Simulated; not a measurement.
One change: `C[SiH](O)Cl` becomes `O[SiH](O)C[SiH](O)Cl`.

PBE0-D4/def2-TZVP geometries, multiplicity 1. Each molecule was computed in one conformer, which needn't be the lowest.

```json
{"property": "size of the dipole moment (ωB97M-V/def2-TZVPP) / D", "`C[SiH](O)Cl`": "1.98"}
{"property": "HOMO energy (ωB97M-V/def2-TZVPP) / eV", "`C[SiH](O)Cl`": "-10.86"}
{"property": "HOMO–LUMO gap (B3LYP/def2-TZVPP) / eV", "`C[SiH](O)Cl`": "8.66"}
{"property": "size of the dipole moment (B3LYP/def2-TZVPP) / D", "`C[SiH](O)Cl`": "1.96"}
{"property": "LUMO energy (PBE0/def2-TZVPP) / eV", "`C[SiH](O)Cl`": "0.61"}
{"property": "HOMO–LUMO gap (PBE0/def2-TZVPP) / eV", "`C[SiH](O)Cl`": "9.22"}
```

Task: What does the change do to each property? (An estimate is asked.)

Result: the program gave:
```csv
property,`O[SiH](O)C[SiH](O)Cl`,shift
size of the dipole moment (ωB97M-V/def2-TZVPP) / D,1.91,-0.07
HOMO energy (ωB97M-V/def2-TZVPP) / eV,-10.72,0.14
HOMO–LUMO gap (B3LYP/def2-TZVPP) / eV,8.26,-0.40
size of the dipole moment (B3LYP/def2-TZVPP) / D,1.92,-0.04
LUMO energy (PBE0/def2-TZVPP) / eV,0.25,-0.36
HOMO–LUMO gap (PBE0/def2-TZVPP) / eV,8.78,-0.44
```

With PBE0 the HOMO rises by 0.09 eV and the LUMO falls by 0.36 eV, so the gap narrows by about 0.45 eV. PBE moves the HOMO by 0.06 eV and ωB97M-V by 0.14 eV. Dipoles are sizes alone; their direction can turn.

B3LYP here is the variant with VWN-RPA as its local correlation; programs differ in this.

Positive LUMOs are unbound, so they and the gaps depend on the basis.

Wall times of runs on species here (9 to 14 atoms): PBE0-D4/def2-TZVPP single point (2 runs), 4.2 to 9.5 s each on 2 threads, plus one NVIDIA H100 GPU for one of the runs; PBE0-D4/def2-TZVP vibrational analysis, 2.5 min on 2 threads. The processor was AMD EPYC 7R13 (where recorded). Some hosts and some GPUs were shared, and the program was a development build.
